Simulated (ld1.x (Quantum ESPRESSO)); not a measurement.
# Transferability test, PAW potential for Ni (Z = 28)

| Item | Value |
| --- | --- |
| Element | Ni |
| Generator | ld1.x (Quantum ESPRESSO) 7.5 |
| Type | PAW |
| Functional | BP86 |
| Relativity | scalar-relativistic |
| Frozen core | [Ne] |
| Valence charge | 18 |
| Reference configuration | 3s2 3p6 3d8 4s2 4p0 |
| Partial waves | 3s (bound): rcut 1.05, rcutus 1.20 bohr; 4s (bound): rcut 1.05, rcutus 1.20 bohr; 3p (bound): rcut 1.10, rcutus 1.35 bohr; 4p (bound, empty): rcut 1.10, rcutus 1.35 bohr; 3d (bound): rcut 1.05, rcutus 1.20 bohr; 3d channel at -0.15 Ry: rcut 1.05, rcutus 1.20 bohr; 4f channel at 0.15 Ry: rcut 0.95, rcutus 1.10 bohr |
| Local potential | all-electron potential smoothed inside 0.85 bohr (lloc = -1) |
| Core correction | Bessel-smoothed model core inside 1.05 bohr |
| Augmentation charge | PSQ, inside the norm-conserving radii |

Energies are relative to the spin-unpolarised reference configuration 3s2 3p6 3d8 4s2 4p0; without spin polarisation the order of configurations can differ from experiment.

Its overlap operator is not positive definite in a basis up to 400 Ry (lowest eigenvalue p -0.83), so the file is unfit for use: the generalised eigenproblem breaks down once the basis is large enough, and its test numbers describe a broken file.

| valence configuration | charge | ΔE all-electron (eV) | error AE − PS (meV) |
| --- | --- | --- | --- |
| 3s2 3p6 3d8 4s1 4p0 | +1 | 9.519 | -0.1 |
| 3s2 3p6 3d8 4s0 4p0 | +2 | 26.963 | +1.6 |
| 3s2 3p6 3d7 4s0 4p0 | +3 | 64.500 | +36 |
| 3s2 3p5 3d8 4s2 4p0 | +1 | 79.637 | +31 |
| 3s2 3p6 3d8 4s1.5 4p0 | +0.5 | 3.812 | -0.2 |
| 3s2 3p6 3d7 4s2 4p0 | +1 | 16.268 | +49 |
| 3s2 3p6 3d8 4s0 4p2 | 0 | 9.575 | +2.3 |

Levels in the configuration 3s2 3p6 3d8 4s1 4p0:

| level | all-electron (eV) | pseudo (eV) |
| --- | --- | --- |
| 3s | -120.292 | -120.305 |
| 3p | -80.643 | -80.656 |
| 3d | -18.091 | -18.101 |
| 4s | -13.385 | -13.384 |

The ghost test of this file was not conclusive.

Timing: the calculation behind this needed 2.8 s of wall time on one thread (processor not recorded).
